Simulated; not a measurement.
The numbers below are computed, except where a source is named.
No XXXIII, 70 electrons, occupied as [Xe] 4f14 5d2. Code: a radial shooting solver on a logarithmic mesh with Libxc functionals. Model: Dirac Kohn-Sham, relativistic LDA (MacDonald-Vosko exchange, VWN5 correlation), spin-unpolarised, spherical densities, finite nucleus; open shells fill j = l - 1/2 first; Fermi nuclear charge, rms radius 5.9 fm (estimated from 0.836 A^(1/3) + 0.57 fm).

Radial electron density D(r) = 4 pi r^2 rho(r):

```
   r/bohr * D(r) (the largest magnitude, 201, reaches the edge; | marks zero)
 0.001088 |           *
 0.001237 |             *
 0.001406 |               *
 0.001611 |                  *
 0.001831 |                    *
 0.002097 |                       *
 0.002384 |                          *
 0.002731 |                             *
 0.003104 |                                *
 0.003528 |                                   *
 0.004042 |                                      *
 0.004593 |                                         *
 0.005263 |                                           *
 0.005981 |                                            *
 0.006853 |                                             *
 0.007788 |                                             *
 0.008852 |                                            *
  0.01014 |                                           *
  0.01153 |                                         *
  0.01321 |                                        *
  0.01501 |                                       *
   0.0172 |                                       *
  0.01954 |                                         *
  0.02221 |                                            *
  0.02545 |                                                *
  0.02892 |                                                   *
  0.03314 |                                                      *
  0.03766 |                                                      *
  0.04315 |                                                    *
  0.04904 |                                                 *
  0.05574 |                                             *
  0.06386 |                                            *
  0.07258 |                                             *
  0.08315 |                                                 *
   0.0945 |                                                     *
   0.1083 |                                                     *
   0.1231 |                                                 *
   0.1399 |                                          *
   0.1602 |                                    *
   0.1821 |                                  *
   0.2086 |                                    *
   0.2371 |                                       *
   0.2717 |                                      *
   0.3088 |                                *
   0.3509 |                         *
   0.4021 |                 *
    0.457 |            *
   0.5236 |          *
    0.595 |       *
   0.6817 |    *
   0.7748 |  *
   0.8806 |*
    1.009 *
    1.147 *
    1.314 *
    1.493 *
    1.711 *
```

D(r) has 4 maxima, at r = 0.00719, 0.0362, 0.102, 0.249 bohr, and minima at 0.0156, 0.0639, 0.181 bohr, inside which lie 2.14, 10.78, 30.39 electrons.

The run behind this needed 0.13 s (wall time) on one thread (processor not recorded).
